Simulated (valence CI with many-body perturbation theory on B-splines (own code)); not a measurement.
# Level structure of Lv LXXVIII

Calculated by relativistic CI+MBPT: three valence electrons over a frozen Dirac-Fock core [Kr], a basis of 7 s, 7 p, 8 d, 6 f, 4 g, 1 h functions for each j, with the one-electron correlation potential Σ1 (screened to all orders), the two-electron term Σ2, the three-electron term Σ3, Breit, model QED; selected single and double excitations, second order for the rest, scaled by the run's own slope (own B-spline code, finite nucleus).

No measured spectrum was set against this ion. As an estimate, large intervals hold to a few tenths of a per cent, small ones and those within an open d or f shell to about a per cent. The list stops below the first excitations out of the core. Only levels of the ground parity were solved; by the run's estimate the other parity begins above the list, which can be wrong where configurations are misplaced. The start configuration was taken from a lighter ion of the sequence.

Levels 1 to 7 of 7, with energies above the lowest level, (4d3/2^3) J=3/2. "Leading %" is the weight of the configuration and term that name the level; weights of strongly mixed levels are sums over their largest components and can fall short, so below about 35 % the name and the second component can differ from the true leading terms, or belong to a minority configuration. In the jj column 3d3/2^4 stands for four electrons in 3d with j = 3/2.

```csv
No.,Configuration,Term,J,E (cm⁻¹),Leading %,Second component,Leading jj
1,4d³,²D,3/2,0,44,36 % 4d³ ⁴F,4d3/2^3 (100 %)
2,4d³,⁴F,5/2,1486000,77,21 % 4d³ ²D,4d3/2^2 4d5/2 (100 %)
3,4d³,⁴P,3/2,1517000,38,35 % 4d³ ⁴F,4d3/2^2 4d5/2 (100 %)
4,4d³,²H,9/2,1545000,51,40 % 4d³ ²G,4d3/2^2 4d5/2 (100 %)
5,4d³,²G,7/2,1550800,51,27 % 4d³ ²F,4d3/2^2 4d5/2 (100 %)
6,4d³,⁴P,1/2,1550900,55,45 % 4d³ ²P,4d3/2^2 4d5/2 (100 %)
7,4d³,²D,5/2,1698300,55,25 % 4d³ ²F,4d3/2^2 4d5/2 (100 %)
```

The ionisation energy to 4d² ³F2 of the next ion comes out as 6290.5 eV. All 7 levels together are meant to be complete up to 2141100 cm⁻¹.

Timing: the run behind this took 40 s (wall time) on one thread of Arm Neoverse V1. The host was shared with other jobs, which can slow a run.
